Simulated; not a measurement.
Reactions of CH₅AlOSe, SMILES `[OH][AlH][CH2][SeH]`.

Gas-phase electronic energies from the program, PBE0-D4/def2-TZVP geometries. CCSD(T)/CBS adds triple-zeta CCSD(T) − MP2 to the extrapolated MP2 energy (def2 sets, frozen cores). This one scheme is used for every species. Double bonds are as drawn, so ΔE can hold a change between cis and trans. For Ge, Se outer-core shells are correlated without core-valence functions, which leaves a few kJ/mol of doubt a bond. Scalar relativity is left out up to krypton. One conformer a species, not always the lowest. Close contacts that the SMILES don't draw, and that count in the energies: Se···Al 2.72 Å in `[OH][AlH][CH2][SeH]`.

Problem. Order these by ΔE at CCSD(T)/CBS, lowest first. (An estimate is asked.)
A. `[OH][AlH][CH2][SeH]` + H₂O → `[OH][AlH][OH]` + `C[SeH]`
B. `[OH][AlH][CH2][SeH]` + `N=C[SiH3]` → `N=C([SiH3])[SeH]` + `[CH3][AlH][OH]`
C. `[OH][AlH][CH2][SeH]` + `C[BH][GeH3]` → `C[B]([GeH3])[SeH]` + `[CH3][AlH][OH]`
D. `[OH][AlH][CH2][SeH]` + `O[SiH](O)O` → `O[Si](O)(O)[SeH]` + `[CH3][AlH][OH]`
E. `[OH][AlH][CH2][SeH]` + `C[SiH3]` → `C[SiH2][AlH][OH]` + `C[SeH]`
F. `[OH][AlH][CH2][SeH]` + `C/C=C\F` → `C/C=C(\F)[SeH]` + `[CH3][AlH][OH]`
G. `[OH][AlH][CH2][SeH]` + `[NH2][AlH2]` → `[NH2][AlH][SeH]` + `[CH3][AlH][OH]`
H. `[OH][AlH][CH2][SeH]` + `C=CS` → `C=[C](S)[AlH][OH]` + `C[SeH]`

Solution. G (-160.0 kJ/mol), C (-136.3 kJ/mol), A (-121.7 kJ/mol), D (-99.8 kJ/mol), B (-21.2 kJ/mol), H (-2.5 kJ/mol), F (+8.8 kJ/mol), E (+17.7 kJ/mol).

Largest T1 diagnostic: 0.013, for `C=[C](S)[AlH][OH]`.

Wall times of runs on species here (3 to 11 atoms): PBE0-D4/def2-TZVP relaxation (19 runs), 0.8 s to 1.7 min each; PBE0-D4/def2-TZVP vibrational analysis (15 runs), 0.8 s to 2.5 min each. They ran on 2 to 4 threads of various Arm Neoverse and Intel Xeon processors (where recorded). Some hosts were shared, and the program was a development build.
